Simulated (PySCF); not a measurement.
H₄NSi, charge -1, singlet, geometry from GFN2-xTB (a state made from the parent by changing its charge); MP2/6-31G** (PySCF).

Here is a job for PySCF.
```python
from pyscf import gto, scf, mp

mol = gto.M(
    atom='''
N     1.060816   -0.446749   -0.278868
Si   -0.432845    0.146065    0.084595
H     1.844198    0.031176    0.166232
H    -0.949830    0.136331    1.526224
H    -1.448068   -0.671379   -0.651863
H    -0.812176    1.586205   -0.272849
''',
    basis='6-31g**',
    charge=-1,
    spin=0,
    verbose=4,
)

mf = scf.RHF(mol)
mf.kernel()

pt = mp.MP2(mf, frozen=6)
pt.kernel()
print('E(MP2) = %.10f' % pt.e_tot)
```

What the program printed (banner, timings and long lists left out):

```
PySCF version 2.14.0

[INPUT] verbose = 4
[INPUT] num. atoms = 6
[INPUT] num. electrons = 26
[INPUT] charge = -1
[INPUT] spin (= nelec alpha-beta = 2S) = 0
[INPUT] symmetry False subgroup None
[INPUT] Mole.unit = angstrom
[INPUT] Symbol           X                Y                Z      unit          X                Y                Z       unit  Magmom
[INPUT]  1 N      1.060816000000  -0.446749000000  -0.278868000000 AA    2.004651708557  -0.844233256423  -0.526984144905 Bohr   0.0
[INPUT]  2 Si    -0.432845000000   0.146065000000   0.084595000000 AA   -0.817958504387   0.276022846385   0.159861381508 Bohr   0.0
[INPUT]  3 H      1.844198000000   0.031176000000   0.166232000000 AA    3.485029139471   0.058914101659   0.314132953139 Bohr   0.0
[INPUT]  4 H     -0.949830000000   0.136331000000   1.526224000000 AA   -1.794918564896   0.257628252288   2.884145364738 Bohr   0.0
[INPUT]  5 H     -1.448068000000  -0.671379000000  -0.651863000000 AA   -2.736451929747  -1.268722435784  -1.231842540737 Bohr   0.0
[INPUT]  6 H     -0.812176000000   1.586205000000  -0.272849000000 AA   -1.534790204945   2.997493027416  -0.515609883361 Bohr   0.0

nuclear repulsion = 58.2802381788396
number of shells = 26
number of NR pGTOs = 106
number of NR cGTOs = 52
basis = 6-31g**
ecp = {}

******** <class 'pyscf.scf.hf.RHF'> ********
method = RHF
initial guess = minao
damping factor = 0
level_shift factor = 0
DIIS = <class 'pyscf.scf.diis.CDIIS'>
diis_start_cycle = 1
diis_space = 8
diis_damp = 0
SCF conv_tol = 1e-09
SCF conv_tol_grad = None
SCF max_cycles = 50
direct_scf = True
direct_scf_tol = 1e-13
Set gradient conv threshold to 3.16228e-05
Initial guess from minao.
init E= -345.360581292194
  HOMO = -0.255509467593467  LUMO = 0.0899287703282057  gap/eV = 9.39985
cycle= 1 E= -345.576275349376  delta_E= -0.216  |g|= 0.516  |ddm|= 2.03
  HOMO = 0.0163897057806599  LUMO = 0.369031947330535  gap/eV = 9.59588
cycle= 2 E= -345.618940852549  delta_E= -0.0427  |g|= 0.354  |ddm|= 0.919
  HOMO = -0.0910756529510848  LUMO = 0.36113240441922  gap/eV = 12.30521
cycle= 3 E= -345.64881816555  delta_E= -0.0299  |g|= 0.0354  |ddm|= 0.352
  HOMO = -0.0923191504446992  LUMO = 0.361627101330706  gap/eV = 12.35251
cycle= 4 E= -345.649428404514  delta_E= -0.00061  |g|= 0.00633  |ddm|= 0.0759
  HOMO = -0.0912115114715419  LUMO = 0.362013665602542  gap/eV = 12.33289
cycle= 5 E= -345.649459045262  delta_E= -3.06e-05  |g|= 0.00212  |ddm|= 0.0173
  HOMO = -0.0908249436077089  LUMO = 0.361848485212608  gap/eV = 12.31787
cycle= 6 E= -345.649464299458  delta_E= -5.25e-06  |g|= 0.000821  |ddm|= 0.00784
  HOMO = -0.0906290871008482  LUMO = 0.361848738841258  gap/eV = 12.31255
cycle= 7 E= -345.649465215177  delta_E= -9.16e-07  |g|= 0.000201  |ddm|= 0.00408
  HOMO = -0.0906278993927083  LUMO = 0.361814298965096  gap/eV = 12.31158
cycle= 8 E= -345.649465262329  delta_E= -4.72e-08  |g|= 4.08e-05  |ddm|= 0.000961
  HOMO = -0.0906151967961915  LUMO = 0.361815936893438  gap/eV = 12.31128
cycle= 9 E= -345.649465263989  delta_E= -1.66e-09  |g|= 1.07e-05  |ddm|= 0.000165
  HOMO = -0.0906139559619783  LUMO = 0.361815784170503  gap/eV = 12.31124
cycle= 10 E= -345.649465264109  delta_E= -1.19e-10  |g|= 2.33e-06  |ddm|= 4.75e-05
  HOMO = -0.0906138843919457  LUMO = 0.3618158644947  gap/eV = 12.31124
Extra cycle  E= -345.649465264113  delta_E= -4.09e-12  |g|= 1.1e-06  |ddm|= 5.57e-06
converged SCF energy = -345.649465264113

******** <class 'pyscf.mp.mp2.RMP2'> ********
nocc = 7, nmo = 46
frozen orbitals 6
E(RMP2) = -345.930997647301  E_corr = -0.281532383188115
E(SCS-RMP2) = -345.93491496592  E_corr = -0.285449701807495
E_corr(same-spin) = -0.060449028482588
E_corr(oppo-spin) = -0.221083354705527
E(MP2) = -345.9309976473
```
